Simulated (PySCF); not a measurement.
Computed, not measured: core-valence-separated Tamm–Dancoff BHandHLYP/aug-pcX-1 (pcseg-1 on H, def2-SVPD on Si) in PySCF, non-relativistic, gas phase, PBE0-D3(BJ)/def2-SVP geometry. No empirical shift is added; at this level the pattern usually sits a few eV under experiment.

Main lines of an unknown, eV (oscillator strength): C K: 285.1 (0.010), 285.2 (0.010), 285.6 (0.013), 285.6 (0.017), 285.7 (0.025); N K: 399.0 (0.012), 399.9 (0.015), 400.6 (0.009), 400.7 (0.010), 401.3 (0.006). Listed: the first five lines at most of each edge with a tenth or more of its strongest line's intensity; roots within 0.03 eV on the same or equivalent atoms are summed. Only the lowest roots were sought, and the top ones are left out.

Task: Which candidate gives them?
A. `CN[C@@H]1CC[SiH2]1`
B. `[SiH3]NCC1CC1`
C. `C1[SiH](N(C)C)C1`
D. `[SiH2]1CC[C@@H](N1)C`

Result: D. 

- `C[C@H]1CC[SiH2]N1`: C K: 285.1 (0.010), 285.2 (0.010), 285.6 (0.013), 285.6 (0.017), 285.7 (0.025); N K: 399.0 (0.012), 399.9 (0.015), 400.6 (0.009), 400.7 (0.010), 401.3 (0.006). First C line listed at 285.1 eV, hole on the sp3 carbon bound to silicon; first N line listed at 399.0 eV, hole on the silicon-bound nitrogen.
- `CN[C@@H]1CC[SiH2]1`: C K: 284.9 (0.011), 285.4 (0.021), 285.6 (0.022), 285.7 (0.021), 285.7 (0.014); N K: 399.6 (0.020), 401.0 (0.006), 401.3 (0.006), 401.4 (0.013), 401.6 (0.004). First C line listed at 284.9 eV, hole on the sp3 carbon bound to silicon; first N line listed at 399.6 eV, hole on the secondary amine nitrogen.
- `[SiH3]NCC1CC1`: C K: 285.6 (0.016), 285.7 (0.022), 286.0 (0.015), 286.0 (0.024), 286.4 (0.020); N K: 399.1 (0.012), 400.2 (0.025), 400.8 (0.003), 400.9 (0.009), 401.2 (0.005). First C line listed at 285.6 eV, hole on the three-membered-ring carbon; first N line listed at 399.1 eV, hole on the silicon-bound nitrogen.
- `CN(C)[SiH]1CC1`: C K: 285.0 (0.052), 285.5 (0.034), 285.7 (0.044), 286.2 (0.023), 286.3 (0.016); N K: 400.0 (0.013), 400.4 (0.002), 401.2 (0.003), 401.4 (0.011), 401.5 (0.008). First C line listed at 285.0 eV, hole on the sp3 carbon bound to silicon; first N line listed at 400.0 eV, hole on the silicon-bound nitrogen.

One conformer each; other structures than these candidates weren't tested.

Cost: 4 timed runs behind this (inputs of 17 atoms) took 40 to 68 s of wall time each, on one thread of Arm Neoverse N1 or Intel Xeon at 2.5 GHz (where recorded). Some hosts were shared with other jobs, which can slow a run.
